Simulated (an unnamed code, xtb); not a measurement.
One start relaxed at several levels (xtb for GFN2-xTB, else the unnamed code in def2-TZVP with def2 ECPs; the unnamed code runs restricted): Os(O)4 (intended: SMILES [O]=[Os](=[O])(=[O])=[O]), bond Os1-O5 stretched by 0.9 A.

```xyz
5

Os     0.0973     0.0071    -0.1511
O     -0.8770     0.3362    -1.4024
O      1.2153     1.1711    -0.0173
O      0.8279    -1.4177    -0.3962
O     -1.2635    -0.0967     1.9670
```
Charge 0, spin multiplicity 1.

Bonds are judged by distance (1.2 times the sum of covalent radii, 1.32 for bridging hydrogen, 1.5 where pieces are held stiffly; atoms across a flat four-ring of two O, N, S or halogen bridges, and doubly bridged s-block atoms, are not joined).

```json
[
 {"level": "GFN2-xTB", "first stationary point": "minimum", "lowering from it (kcal/mol)": "0.0", "final structure": "same bonds", "point group": "Td", "O–Os bonds (Å)": "1.620", "lowest mode (cm⁻¹)": "275", "rough cost (core-s, shared machine)": "-"},
 {"level": "PBE-D3(BJ)", "first stationary point": "minimum", "lowering from it (kcal/mol)": "0.0", "final structure": "same bonds", "point group": "Td", "O–Os bonds (Å)": "1.718", "lowest mode (cm⁻¹)": "328", "rough cost (core-s, shared machine)": "90"}
]
```

Spin–orbit coupling is left out, which matters for heavy atoms.
GFN2-xTB: Another start of this set ends 18.2 kcal/mol lower at this level (bonds 1 O–O, 4 O–Os; C2v).
